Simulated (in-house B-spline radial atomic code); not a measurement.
Ionisation energies along the 40-electron series, configuration [Kr] 4d4, as differences of self-consistent energies. NIST's values go from ground level to ground level; the uncertainty of those that are theory runs from under 0.1 % in few-electron ions to several per cent in heavy many-electron ones. Computed with a B-spline radial code for spherical atoms: non-relativistic Hartree-Fock, average of the configuration, point nuclei.

This level leaves out relativity, spin-orbit splitting included, which matters for heavy ions.

| ion | configuration after | ionisation energy (eV) | IE/(q+1)² (eV) | -ε less Coulomb ΔSCF (eV) | tabulated value (eV) | computed minus tabulated (eV) |
| --- | --- | --- | --- | --- | --- | --- |
| Pt38+ | [Kr] 4d3 | 1747.5 | 1.1489 | 1.1079 | 1763 | -15.5 |
| Au39+ | [Kr] 4d3 | ? | ? | ? | ? | ? |
| Hg40+ | [Kr] 4d3 | 1909.3 | 1.1358 | 1.1144 | 1928 | -18.7 |
| Tl41+ | [Kr] 4d3 | 1992.8 | 1.1297 | 1.1175 | 2014 | -21.2 |
| Pb42+ | [Kr] 4d3 | 2078.0 | 1.1239 | 1.1206 | 2101 | -23.0 |
| Bi43+ | [Kr] 4d3 | 2164.9 | 1.1182 | 1.1235 | 2190 | -25.1 |
| Po44+ | [Kr] 4d3 | 2253.6 | 1.1129 | 1.1264 | 2281 | -27.4 |
| At45+ | [Kr] 4d3 | 2343.9 | 1.1077 | 1.1292 | 2373 | -29.1 |
| Rn46+ | [Kr] 4d3 | 2435.9 | 1.1027 | 1.132 | 2467 | -31.1 |
| Fr47+ | [Kr] 4d3 | ? | ? | ? | ? | ? |
| Ra48+ | [Kr] 4d3 | ? | ? | ? | ? | ? |
| Ac49+ | [Kr] 4d3 | 2722.4 | 1.0889 | 1.1399 | 2762 | -39.6 |

Fill in the row of Au39+.

ionisation energy (eV): 1827.5; IE/(q+1)² (eV): 1.1422; -ε less Coulomb ΔSCF (eV): 1.1112; tabulated value (eV): 1845; computed minus tabulated (eV): -17.5.

Fill in the row of Fr47+.

ionisation energy (eV): 2529.7; IE/(q+1)² (eV): 1.098; -ε less Coulomb ΔSCF (eV): 1.1347; tabulated value (eV): 2564; computed minus tabulated (eV): -34.3.

Fill in the row of Ra48+.

ionisation energy (eV): 2625.2; IE/(q+1)² (eV): 1.0934; -ε less Coulomb ΔSCF (eV): 1.1373; tabulated value (eV): 2662; computed minus tabulated (eV): -36.8.

Timing: 24 timed runs behind this needed 0.04 to 0.08 s of wall time each (median 0.07 s), on one thread (processor not recorded).
